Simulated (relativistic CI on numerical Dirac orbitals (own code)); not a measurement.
**Level scheme of Sg⁶²⁺**

These numbers are calculated, not measured: Dirac-Coulomb-Breit CI, KLI orbitals optimised for each configuration, model QED, unscaled Slater integrals (own radial code, finite nucleus).

Configuration list (outside the closed core [Ar] 3d10): 4s2.4p6.4d8, 4s2.4p6.4d7.4f, 4s2.4p5.4d9, 4s2.4p5.4d8.4f, 4s.4p6.4d9, 4s.4p6.4d8.4f, 4s2.4p6.4d7.5s, 4s2.4p6.4d6.4f.5s, 4s2.4p6.4d7.5p, 4s2.4p5.4d8.5s, 4s2.4p6.4d7.5f, 4s2.4p6.4d6.5s.5p, 4p6.4d9.4f, 4s2.4p6.4d7.6p, 4s.4p6.4d8.5p, 4p6.4d9.5p, 4p6.4d10, 4p5.4d10.4f, 4p6.4d9.5s, 4p5.4d10.5s, 4p5.4d9.4f.5s. Double excitations out of closed p, d and f shells are left out; levels of such configurations are missing from the list, as are those of other unlisted configurations, and high levels can miss mixing partners.

The lowest level is 4s2.4p6.4d8 3F_4, with 83 % of that term; Hund's rules for 4s2.4p6.4d8 give 3F with J = 4, in agreement.

| No. | Configuration | Term | J | E (eV) | % | Next component (%) | Landé g | jj configuration (%) |
| --- | --- | --- | --- | --- | --- | --- | --- | --- |
| 1 | 4s2.4p6.4d8 | 3F | 4 | 0.000 | 83 | 17 1G | 1.197 | 4d5/2^4 (99) |
| 2 | 4s2.4p6.4d8 | 1D | 2 | 6.157 | 48 | 44 3P | 1.182 | 4d5/2^4 (100) |
| 3 | 4s2.4p6.4d8 | 1S | 0 | 21.284 | 55 | 45 3P |  | 4d5/2^4 (99) |
| 4 | 4s2.4p6.4d8 | 3F | 3 | 113.572 | 100 |  | 1.072 | 4d3/2^3 4d5/2^5 (100) |
| 5 | 4s2.4p6.4d8 | 3P | 2 | 120.202 | 51 | 28 3F | 1.150 | 4d3/2^3 4d5/2^5 (100) |
| 6 | 4s2.4p6.4d8 | 3P | 1 | 123.269 | 100 |  | 1.491 | 4d3/2^3 4d5/2^5 (100) |
| 7 | 4s2.4p6.4d8 | 1G | 4 | 123.346 | 83 | 17 3F | 1.031 | 4d3/2^3 4d5/2^5 (100) |
| 8 | 4s2.4p6.4d8 | 3F | 2 | 232.293 | 64 | 30 1D | 0.802 | 4d3/2^2 4d5/2^6 (100) |
| 9 | 4s2.4p6.4d8 | 3P | 0 | 249.221 | 55 | 45 1S |  | 4d3/2^2 4d5/2^6 (100) |
| 10 | 4s2.4p6.4d7.4f | 3G° | 4 | 345.635 | 29 | 15 5F° | 1.114 | 4d5/2^3 4f5/2 (99) |
| 11 | 4s2.4p6.4d7.4f | 5G° | 5 | 348.455 | 24 | 22 3H° | 1.141 | 4d5/2^3 4f5/2 (96) |
| 12 | 4s2.4p6.4d7.4f | 3F° | 3 | 349.852 | 22 | 18 5D° | 1.227 | 4d5/2^3 4f5/2 (98) |
| 13 | 4s2.4p6.4d7.4f | 3P° | 2 | 350.255 | 26 | 23 5P° | 1.518 | 4d5/2^3 4f5/2 (99) |
| 14 | 4s2.4p6.4d7.4f | 3F° | 2 | 351.915 | 45 | 24 3D° | 0.900 | 4d5/2^3 4f5/2 (99) |
| 15 | 4s2.4p6.4d7.4f | 3H° | 6 | 351.967 | 26 | 22 3I° | 1.103 | 4d5/2^3 4f5/2 (98) |
| 16 | 4s2.4p6.4d7.4f | 3I° | 7 | 352.508 | 34 | 21 3K° | 1.076 | 4d5/2^3 4f5/2 (99) |
| 17 | 4s2.4p6.4d7.4f | 3D° | 1 | 354.741 | 61 | 12 5D° | 0.709 | 4d5/2^3 4f5/2 (99) |
| 18 | 4s2.4p6.4d7.4f | 3G° | 4 | 356.477 | 30 | 22 1G° | 1.036 | 4d5/2^3 4f5/2 (98) |
| 19 | 4s2.4p6.4d7.4f | 3G° | 3 | 358.880 | 31 | 29 3F° | 0.994 | 4d5/2^3 4f5/2 (97) |
| 20 | 4s2.4p6.4d7.4f | 3P° | 0 | 362.312 | 63 | 29 5D° |  | 4d5/2^3 4f5/2 (99) |
| 21 | 4s2.4p6.4d7.4f | 3F° | 3 | 367.024 | 33 | 18 3G° | 1.040 | 4d5/2^3 4f5/2 (97) |
| 22 | 4s2.4p6.4d7.4f | 3H° | 5 | 367.758 | 27 | 22 1H° | 1.040 | 4d5/2^3 4f5/2 (97) |
| 23 | 4s2.4p6.4d7.4f | 3P° | 1 | 369.483 | 33 | 30 3D° | 1.006 | 4d5/2^3 4f5/2 (96) |
| 24 | 4s2.4p6.4d7.4f | 3G° | 4 | 370.932 | 28 | 22 3H° | 1.028 | 4d5/2^3 4f5/2 (97) |
| 25 | 4s2.4p6.4d7.4f | 3D° | 2 | 371.023 | 30 | 25 3F° | 1.002 | 4d5/2^3 4f5/2 (97) |
| 26 | 4s2.4p6.4d7.4f | 3H° | 6 | 383.056 | 46 | 30 5G° | 1.170 | 4d5/2^3 4f7/2 (98) |
| 27 | 4s2.4p6.4d7.4f | 5I° | 8 | 384.460 | 52 | 41 3K° | 1.171 | 4d5/2^3 4f7/2 (100) |
| 28 | 4s2.4p6.4d7.4f | 3D° | 2 | 387.090 | 32 | 24 1D° | 1.164 | 4d5/2^3 4f7/2 (98) |
| 29 | 4s2.4p6.4d7.4f | 3I° | 7 | 387.421 | 43 | 41 5H° | 1.170 | 4d5/2^3 4f7/2 (99) |
| 30 | 4s2.4p6.4d7.4f | 3D° | 3 | 389.190 | 31 | 20 3F° | 1.189 | 4d5/2^3 4f7/2 (91) |

Energies count from the lowest computed level; ° marks odd parity. Filled j subshells are mostly left out of the jj labels.

The mean weight of the leading LS term, summed over parents, in these 30 levels is 46 %, and that of the leading jj configuration (from the same eigenvectors) 98 %, so jj coupling describes them better and the LS labels are nominal.

At this charge energies of transitions that change n are usually good to better than 1 %, and those within a shell (Δn = 0) to a few per cent.

LS names give the leading component of a level, which can be under half, so a name can repeat, a term be missing and a line seem to break the LS rules.

The run behind this took 2 s (wall time) on one thread of Intel Xeon 6975P-C (Granite Rapids). The host was shared, so the time is rough.
